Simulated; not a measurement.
Zn I, 30 electrons, occupied as [Ar] 3d10 4s2. Method: scalar-relativistic Kohn-Sham, PBEsol, spin-polarised, spherical densities, finite nucleus; Fermi nuclear charge, rms radius 3.9283 fm; computed with a radial shooting solver on a logarithmic mesh with Libxc functionals.

Unscreened Slater integrals over Kohn-Sham orbitals (eV). They are taken over the spin-up orbitals. Empty in this configuration: 4p.

integral     value
F0(4s,4s)   9.3427
F0(4s,3d)   12.064
G2(4s,3d)   1.3123
F0(4s,3p)   12.315
G1(4s,3p)  0.57927
F0(4s,3s)   12.348
G0(4s,3s)  0.41587
F0(4s,4p)   7.0275
G1(4s,4p)   3.9072
F0(3d,3d)   28.263
F2(3d,3d)   12.718
F4(3d,3d)   7.8491
F0(3d,3p)   30.998
F2(3d,3p)   14.367
G1(3d,3p)   17.728
G3(3d,3p)   10.703
F0(3d,3s)   31.594
G2(3d,3s)   13.381
F0(3d,4p)   7.9833
F2(3d,4p)   1.1789
G1(3d,4p)  0.50859
G3(3d,4p)  0.38203
F0(3p,3p)   34.500
F2(3p,3p)   17.181
F0(3p,3s)   35.209
G1(3p,3s)   23.256
F0(3p,4p)   8.0624
F2(3p,4p)  0.84413
G0(3p,4p)  0.17037
G2(3p,4p)  0.18879
F0(3s,3s)   35.983
F0(3s,4p)   8.0730
G1(3s,4p)  0.19017
F0(4p,4p)   5.8202
F2(4p,4p)   2.8066

Time and hardware: the run behind this needed 0.16 s on one thread (processor not recorded).
